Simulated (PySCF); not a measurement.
Isomers of C8H15PS, mass 174.063 u with the commonest isotopes. Theory: PBE0-D3(BJ)/def2-SVP geometry optimisation, gas phase in PySCF. One conformer each, none proved a minimum here; rigid rotors.

Question: Order these by radius of gyration √(Σ m r²/M), smallest first.
A. `[CH3:1][CH:2]([CH3:3])[CH2:4][P:5]1(=[S:6])[CH2:7][CH:8]=[CH:9][CH2:10]1` with C1–C2–C4–P5 174°, C2–C4–P5–S6 -40°, C4–P5–C7–C8 -89°, P5–C7–C8–C9 -14°, C8–C9–C10–P5 14°, C4–P5–C10–C9 87°
B. `[CH3:1][CH:2]([CH3:3])[C:4]1=[CH:5][CH2:6][P@:7]([CH3:8])(=[S:9])[CH2:10]1` with C1–C2–C4–C5 123°, C4–C5–C6–P7 -16°, C5–C6–P7–C8 -84°, C6–P7–C10–C4 -21°, C2–C4–C10–P7 -164°
C. `[CH2:1]=[CH:2][P@@:3](=[S:4])([C:5](=[CH2:6])[CH3:7])[CH:8]([CH3:9])[CH3:10]` with C1–C2–P3–S4 0°, C2–P3–C5–C6 48°, C2–P3–C8–C9 65°
D. `[CH2:1]=[CH:2][P@:3](=[S:4])(/[CH:5]=[CH:6]\[CH3:7])[CH:8]([CH3:9])[CH3:10]` with C1–C2–P3–S4 -1°, C2–P3–C5–C6 77°, C2–P3–C8–C9 174°
E. `[CH2:1]=[CH:2][P:3]1(=[CH:4][CH3:5])[CH2:6][CH2:7][S:8][CH2:9][CH2:10]1` with C1–C2–P3–C4 108°, C2–P3–C6–C7 165°, P3–C6–C7–S8 -65°, C6–C7–S8–C9 63°, C7–S8–C9–C10 -63°

Answer: C (2.216 Å), D (2.278 Å), E (2.304 Å), A (2.345 Å), B (2.495 Å).

Question: Order these by out-of-plane moment Σ m c² = (Ia + Ib − Ic)/2, largest first.
A. `[CH2:1]=[CH:2][P@:3](=[S:4])(/[CH:5]=[CH:6]\[CH3:7])[CH:8]([CH3:9])[CH3:10]` with C1–C2–P3–S4 -1°, C2–P3–C5–C6 77°, C2–P3–C8–C9 174°
B. `[CH3:1][CH:2]([CH3:3])[C:4]1=[CH:5][CH2:6][P@:7]([CH3:8])(=[S:9])[CH2:10]1` with C1–C2–C4–C5 123°, C4–C5–C6–P7 -16°, C5–C6–P7–C8 -84°, C6–P7–C10–C4 -21°, C2–C4–C10–P7 -164°
C. `[CH2:1]=[CH:2][P@:3]([CH3:4])(=[S:5])[CH:6]1[CH2:7][CH2:8][CH2:9][CH2:10]1` with C1–C2–P3–C4 126°, C2–P3–C6–C7 61°, P3–C6–C7–C8 139°, C6–C7–C8–C9 -37°, C7–C8–C9–C10 43°, C8–C9–C10–C6 -32°
D. `[CH2:1]=[CH:2][P:3]1(=[CH:4][CH3:5])[CH2:6][CH2:7][S:8][CH2:9][CH2:10]1` with C1–C2–P3–C4 108°, C2–P3–C6–C7 165°, P3–C6–C7–S8 -65°, C6–C7–S8–C9 63°, C7–S8–C9–C10 -63°
E. `[CH3:1][CH:2]([CH3:3])[CH2:4][P:5]1(=[S:6])[CH2:7][CH:8]=[CH:9][CH2:10]1` with C1–C2–C4–P5 174°, C2–C4–P5–S6 -40°, C4–P5–C7–C8 -89°, P5–C7–C8–C9 -14°, C8–C9–C10–P5 14°, C4–P5–C10–C9 87°
F. `[CH2:1]=[CH:2][P@@:3](=[S:4])([C:5](=[CH2:6])[CH3:7])[CH:8]([CH3:9])[CH3:10]` with C1–C2–P3–S4 0°, C2–P3–C5–C6 48°, C2–P3–C8–C9 65°

Answer: F (211.70 u·Å²), A (163.63 u·Å²), C (156.46 u·Å²), B (123.19 u·Å²), E (122.88 u·Å²), D (121.57 u·Å²).

Question: Order these by rotational constant C, smallest first.
A. `[CH2:1]=[CH:2][P:3]1(=[CH:4][CH3:5])[CH2:6][CH2:7][S:8][CH2:9][CH2:10]1` with C1–C2–P3–C4 108°, C2–P3–C6–C7 165°, P3–C6–C7–S8 -65°, C6–C7–S8–C9 63°, C7–S8–C9–C10 -63°
B. `[CH3:1][CH:2]([CH3:3])[C:4]1=[CH:5][CH2:6][P@:7]([CH3:8])(=[S:9])[CH2:10]1` with C1–C2–C4–C5 123°, C4–C5–C6–P7 -16°, C5–C6–P7–C8 -84°, C6–P7–C10–C4 -21°, C2–C4–C10–P7 -164°
C. `[CH2:1]=[CH:2][P@@:3](=[S:4])([C:5](=[CH2:6])[CH3:7])[CH:8]([CH3:9])[CH3:10]` with C1–C2–P3–S4 0°, C2–P3–C5–C6 48°, C2–P3–C8–C9 65°
D. `[CH3:1][CH:2]([CH3:3])[CH2:4][P:5]1(=[S:6])[CH2:7][CH:8]=[CH:9][CH2:10]1` with C1–C2–C4–P5 174°, C2–C4–P5–S6 -40°, C4–P5–C7–C8 -89°, P5–C7–C8–C9 -14°, C8–C9–C10–P5 14°, C4–P5–C10–C9 87°
E. `[CH2:1]=[CH:2][P@:3](=[S:4])(/[CH:5]=[CH:6]\[CH3:7])[CH:8]([CH3:9])[CH3:10]` with C1–C2–P3–S4 -1°, C2–P3–C5–C6 77°, C2–P3–C8–C9 174°

Answer: B (526.1 MHz), D (605.5 MHz), A (629.6 MHz), E (683.5 MHz), C (785.9 MHz).

```
                   SMILES  point group  Ia (u·Å²)  Ib (u·Å²)  Ic (u·Å²)      κ  μa (D)  μb (D)  μc (D)
C=C[P@@](=S)(C(=C)C)C(C)C           C1     504.98     561.45     643.04   0.06    1.03    0.92    3.79
  CC(C)C1=CC[P@](C)(=S)C1           C1     269.38     937.60     960.59  -0.98    4.39    2.37    0.17
 C=C[P@](=S)(/C=C\C)C(C)C           C1     420.25     646.44     739.44  -0.62    0.38    0.59    4.02
    C=C[P@](C)(=S)C1CCCC1           C1     359.27     693.96     740.31  -0.87    0.26    1.80    3.81
         C=CP1(=CC)CCSCC1           C1     398.69     647.19     802.73  -0.53    0.82    1.50    0.82
       CC(C)CP1(=S)CC=CC1           C1     388.34     692.01     834.59  -0.64    0.73    4.24    0.41
```

Run times: 6 timed runs behind this (PBE0-D3(BJ)/def2-SVP geometry optimisation; inputs of 25 atoms) took 2.3 to 7.2 min of wall time each (median 6.4 min), on one thread of various Arm Neoverse and Intel Xeon processors (where recorded). Some hosts were shared, so the times are rough.
